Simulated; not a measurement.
Results at the PBE0-D4/def2-TZVP geometry: LUMO energy (PBE/def2-TZVPP) -2.46 eV; HOMO–LUMO gap (ωB97M-V/def2-TZVPP) 10.11 eV; LUMO energy (B3LYP/def2-TZVPP) -1.71 eV.

Which molecule gave them?
A. `C=CC(F)(F)Cl`
B. `S=CCCS`
C. `F[Si]1(F)BC1`
D. `CC(=N)C(N)F`

C. The others give `C=CC(F)(F)Cl`: -1.98, 11.99, -1.20; `S=CCCS`: -3.25, 8.59, -2.50; `CC(=N)C(N)F`: -1.34, 11.77, -0.52.

B3LYP here is the variant with VWN-RPA as its local correlation; programs differ in this.

Wall times of runs on species here: PBE0-D4/def2-TZVP vibrational analysis (2 runs), 68 s to 2.2 min each. They ran on 2 to 4 threads of Arm Neoverse V1 or Intel Xeon 6975P-C. Shared hosts; development build.
